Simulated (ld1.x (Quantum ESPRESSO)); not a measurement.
## Building the PAW potential for Rh (Z = 45) (PBE, scalar-relativistic).

Rh, PAW, made with ld1.x (Quantum ESPRESSO) 7.5 (PBE, scalar-relativistic). Core [Ar] 3d10, reference 4s2 4p6 4d9 5s0 5p0. Waves: 4s (bound): rcut 1.55, rcutus 1.80 bohr; 5s (bound, empty): rcut 1.55, rcutus 1.80 bohr; 4p (bound): rcut 1.45, rcutus 1.70 bohr; 5p (bound, empty): rcut 1.45, rcutus 1.70 bohr; 4d (bound): rcut 1.85, rcutus 2.05 bohr; 4d channel at 4.45 Ry: rcut 1.85, rcutus 2.05 bohr. Local part: all-electron potential smoothed inside 1.90 bohr (lloc = -2). Core correction: Bessel-smoothed model core inside 1.75 bohr. Augmentation charge: PSQ, radius 1.60 bohr.

All-electron outer shells of the reference configuration (PBE, scalar-relativistic, ld1.x):

```json
{"shell": "3p", "level (eV)": "-479.63", "outermost node (bohr)": "0.15", "outermost maximum (bohr)": "0.34"}
{"shell": "3d", "level (eV)": "-297.37", "outermost node (bohr)": "–", "outermost maximum (bohr)": "0.29"}
{"shell": "4s", "level (eV)": "-79.41", "outermost node (bohr)": "0.47", "outermost maximum (bohr)": "0.88"}
{"shell": "4p", "level (eV)": "-47.45", "outermost node (bohr)": "0.47", "outermost maximum (bohr)": "0.94"}
{"shell": "4d", "level (eV)": "-3.59", "outermost node (bohr)": "0.46", "outermost maximum (bohr)": "1.15"}
{"shell": "5s", "level (eV)": "-3.36", "outermost node (bohr)": "1.20", "outermost maximum (bohr)": "2.77"}
{"shell": "5p", "level (eV)": "-0.41", "outermost node (bohr)": "1.37", "outermost maximum (bohr)": "4.45"}
```

(1) Estimate the cutoffs (Ry, on a coarse ladder) from which the occupation-weighted sum of valence levels, in a spherical-Bessel basis at the reference potential, stays within 10 and 1 mRy of its value at 400 Ry.

(2) What does a ghost test show?

(3) Is the overlap operator S = 1 + Σ q|β⟩⟨β| positive definite (Bessel basis up to 400 Ry)?

(4) Tests: 4s2 4p6 4d8 5s1 5p0; 4s2 4p6 4d8 5s0 5p0; 4s2 4p6 4d7 5s0 5p0; 4s2 4p6 4d7 5s1 5p1; 4s2 4p6 4d6 5s0 5p0; 4s2 4p5 4d8 5s1 5p0; 4s2 4p6 4d8 5s0 5p1. Which has the largest error in its energy relative to the reference configuration, and how large is it?

## Answers

(1) 35 Ry and 55 Ry.

(2) No extra level below or beside the all-electron valence levels (s, p, d, f tested).

(3) Yes: its lowest eigenvalue is 0.08 (s channel).

(4) 4s2 4p5 4d8 5s1 5p0, with -33 meV (all-electron minus pseudo) on +57.54 eV.

Timing: the run behind this took 2.3 s of wall time on one thread (processor not recorded).
